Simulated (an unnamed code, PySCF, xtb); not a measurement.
Reaction R1 → P1, each structure at its B3LYP-D3(BJ)/def2-TZVP stationary point, reached from a drawn start; harmonic modes at that level show minima.
R1, FH7OSn2 (SMILES F.[SnH3][O][SnH3]) (charge 0, multiplicity 1):
```xyz
11

O      0.11526    -0.25714    -0.16983
Sn    -1.82575    -0.37197     0.25953
H     -2.12383    -2.03214     0.48631
H     -2.65142     0.29852    -1.07643
H     -2.03947     0.55842     1.68051
Sn     1.48250     1.12874     0.24884
H      0.60967     2.58517     0.46738
H      2.50953     1.15311    -1.10812
H      2.25328     0.62031     1.68513
H      0.66466    -1.46823    -0.98501
F      1.00546    -2.21468    -1.48840
```
P1, FH7OSn2 (SMILES [F][SnH3].[OH][SnH3]) (charge 0, multiplicity 1):
| atom | x (Å) | y (Å) | z (Å) |
|---|---|---|---|
| Sn | -1.5527 | -0.5872 | 1.4090 |
| H | -0.9875 | -1.7070 | 0.2572 |
| H | -2.5647 | 0.6597 | 0.8565 |
| H | -2.2031 | -1.3883 | 2.7793 |
| F | 0.0240 | 0.2472 | 2.2343 |
| Sn | 1.4348 | 0.2899 | -1.6786 |
| H | 2.7487 | 1.3810 | -1.7679 |
| H | 0.5133 | 0.2333 | -3.1103 |
| H | 1.9312 | -1.2612 | -1.1533 |
| O | 0.1340 | 1.0049 | -0.3525 |
| H | 0.5221 | 1.1274 | 0.5263 |

P less R. No zero-point or thermal terms; no spin–orbit coupling. One arrangement of each flexible species, with no search for the lowest. No counterpoise correction.

Run with the unnamed code; PySCF for the D3/D4 terms; xtb for the GFN methods. Each number belongs to the level named beside it. Elements past Kr take the def2 small-core potentials, without spin–orbit coupling.

One of these levels gives -11.6 kJ/mol for the reaction energy. Which one is it?
(A) PBE-D3(BJ)/def2-TZVPPD
(B) GFN2-xTB
(C) CAM-B3LYP/def2-TZVPPD
(D) HF/def2-SVPD

C, CAM-B3LYP/def2-TZVPPD. The others give -73.9 (GFN2-xTB), -16.8 (HF/def2-SVPD), -10.0 (PBE-D3(BJ)/def2-TZVPPD)
